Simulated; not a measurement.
Po3+, 81 electrons, occupied as [Xe] 4f14 5d10 6s1 6p(1/2: 2, 3/2: 0) (not the ground configuration). Method: Dirac Kohn-Sham, PBE, spin-unpolarised, spherical densities, finite nucleus; Fermi nuclear charge, rms radius 5.5628 fm; computed with a radial shooting solver on a logarithmic mesh with Libxc functionals.

Normalised radial functions P(r) = r R(r) (large component), r in bohr:

r,6p1/2
0.001982,0.0105
0.002687,0.0146
0.003612,0.0203
0.004895,0.0287
0.006581,0.0402
0.00892,0.0564
0.01209,0.0772
0.01625,0.1004
0.02203,0.1219
0.02961,0.1296
0.04014,0.1067
0.05396,0.0394
0.07313,-0.0702
0.09832,-0.1657
0.1333,-0.1591
0.1806,0.0065
0.2428,0.2132
0.3291,0.2267
0.4424,-0.0486
0.5996,-0.3627
0.8061,-0.3266
1.093,0.1160
1.469,0.6030
1.991,0.7924
2.698,0.6035
3.627,0.2878
4.916,0.0755
6.609,0.0098

6p1/2: eigenvalue -32.941 eV, 4 radial nodes at r = 0.0607, 0.179, 0.425, 1.02 bohr, <r> = 2.20 bohr, 90 % of the charge inside 3.17 bohr.

The run behind this took 0.24 s of wall time on one thread (processor not recorded).
